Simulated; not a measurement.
All-electron atom: the rutherfordium ion Rf9+ in [Hg] 5f9 6p5 7p1 (not the ground configuration).

Calculated with a radial shooting solver on a logarithmic mesh with Libxc functionals: scalar-relativistic Kohn-Sham, PBE, spin-polarised, spherical densities, point nucleus; open shells are filled with parallel spins first (spin-orbit coupling, left out, can overturn this in heavy ions).

Energy parts (eV):
| part | energy |
|---|---|
| total | -1047626.60 |
| kinetic | 1322157.86 |
| electron-nucleus | -2719895.13 |
| Hartree | 366078.36 |
| exchange-correlation | -15967.70 |

Orbitals (lengths in bohr, moments of r in powers of bohr; r(max) is where P^2 peaks):
orbital	occ.	eigenvalue (eV)	r(max)	<r^4>	<r^2>
1s up	1	-158480.9	0.006308	9.732e-08	0.0001797
1s down	1	-158480.8	0.006308	9.732e-08	0.0001797
2s up	1	-31275.82	0.03932	0.00001247	0.002643
2s down	1	-31275.72	0.03932	0.00001247	0.002643
2p up	3	-24574.02	0.03521	0.00001338	0.002577
2p down	3	-24573.89	0.03521	0.00001338	0.002577
3s up	1	-8317.807	0.1126	0.0004404	0.01705
3s down	1	-8316.656	0.1126	0.0004404	0.01705
3p up	3	-6510.100	0.1191	0.0005950	0.01950
3p down	3	-6508.844	0.1191	0.0005949	0.01949
3d up	5	-5256.219	0.09806	0.0004699	0.01646
3d down	5	-5255.203	0.09805	0.0004698	0.01645
4s up	1	-2387.526	0.2497	0.008399	0.07678
4s down	1	-2386.739	0.2497	0.008399	0.07679
4p up	3	-1801.274	0.2739	0.01273	0.09380
4p down	3	-1800.615	0.2739	0.01272	0.09378
4d up	5	-1323.323	0.2763	0.01553	0.1012
4d down	5	-1322.576	0.2763	0.01550	0.1011
4f up	7	-853.2501	0.2348	0.01504	0.09385
4f down	7	-852.1088	0.2349	0.01500	0.09377
5s up	1	-690.7478	0.5037	0.1293	0.3053
5s down	1	-687.4499	0.5031	0.1285	0.3043
5p up	3	-499.6043	0.5682	0.2224	0.3976
5p down	3	-495.5784	0.5675	0.2211	0.3964
5d up	5	-330.3590	0.6277	0.3876	0.5152
5d down	5	-325.9100	0.6266	0.3863	0.5139
6s up	1	-222.3184	1.005	2.094	1.236
6s down	1	-218.1192	1.007	2.129	1.245
5f up	7	-171.4030	0.7152	0.9978	0.7863
6p up	3	-167.1077	1.179	4.107	1.726
5f down	2	-166.8008	0.7136	1.015	0.7905
6p down	2	-163.5796	1.184	4.210	1.747
7p up	1	-83.3594	2.307	47.52	5.983
7p down	0	-81.0011	2.308	47.03	5.948

The highest occupied level is 7p up at -83.359 eV. Summed over all electrons, <r^2> = 35.73 bohr^2, which gives a Langevin (diamagnetic) susceptibility term of -28.3 x 10^-6 cm^3/mol. Spin moment in Bohr magnetons: 7.

The run behind this took 0.39 s (wall time) on one thread (processor not recorded).
